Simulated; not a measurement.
Reaction (redistribution): `C=N[SiH](N)Cl` + `C=C(C)[SiH2]F` → `C=N[SiH2]N` + `C=C(CCl)[SiH2]F`

Gas-phase electronic energies from the program, PBE0-D4/def2-TZVP geometries. CBS: MP2 limit from def2 TZ/QZ plus the TZ coupled-cluster correction, frozen cores. Functionals use def2-TZVPP. B3LYP here is the variant with VWN-RPA as its local correlation; programs differ in this. One conformer a species, not always the lowest.

Task: Is it downhill or uphill in electronic energy at CCSD(T)/CBS, and by how much? (Estimate.)

Result: the program gave: Uphill: ΔE = +178.1 kJ/mol.

Task: What do these levels give: PBE-D4, B3LYP-D4, PBE0, SCS-MP2/def2-TZVPP, CCSD(T)/def2-TZVPP, SCS-MP2/def2-QZVPP? (Estimate.)

Result: The calculation gave: PBE-D4 173.7, B3LYP-D4 176.9, PBE0 178.9, SCS-MP2/def2-TZVPP 175.6, CCSD(T)/def2-TZVPP 175.1, SCS-MP2/def2-QZVPP 177.7 kJ/mol.

Largest T1 diagnostic among the species: 0.012.

From PBE to PBE0 (25 % exact exchange), in def2-TZVPP and without D4, ΔE moves by +5.4 kJ/mol.

Wall-clock times of runs on species here: PBE0-D4/def2-TZVP vibrational analysis (2 runs), 2.2 to 2.3 min each. They ran on 2 to 4 threads of Arm Neoverse V2 or Intel Xeon Platinum 8488C. Shared hosts; development build.
